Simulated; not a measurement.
System: C4H5 (charge 0, doublet). 
Coordinates optimised at B3LYP-D3(BJ)/def2-TZVP:
SMILES: [C]1CC=1C
```xyz
9

C      1.5809     0.0495    -0.0300
C      0.1346     0.2146     0.1156
C     -1.0085     0.6854     0.4216
C     -1.2018    -0.5998    -0.2929
H      1.9231    -0.8672     0.4562
H      1.8669    -0.0029    -1.0832
H      2.0987     0.8960     0.4264
H     -1.4310    -1.5108     0.2565
H     -1.4894    -0.6133    -1.3422
```
Charge 0, spin multiplicity 2.

Basis-set convergence of Hartree-Fock and CCSD correlation energies (hartree) with the program. Cores are frozen in MP2, double hybrids, RPA and coupled cluster. Open shells: UHF or UKS. Spin-orbit coupling is left out. Non-relativistic.

| basis | functions | E(HF) | E(corr, CCSD) |
|---|---|---|---|
| aug-cc-pVDZ | 137 | -154.23720 | -0.57317 |
| aug-cc-pVTZ | 299 | ___ | ___ |

Problem. Some entries are withheld; supply them.

Solution. 
- aug-cc-pVTZ, E(HF): -154.27454
- aug-cc-pVTZ, E(corr, CCSD): -0.66704
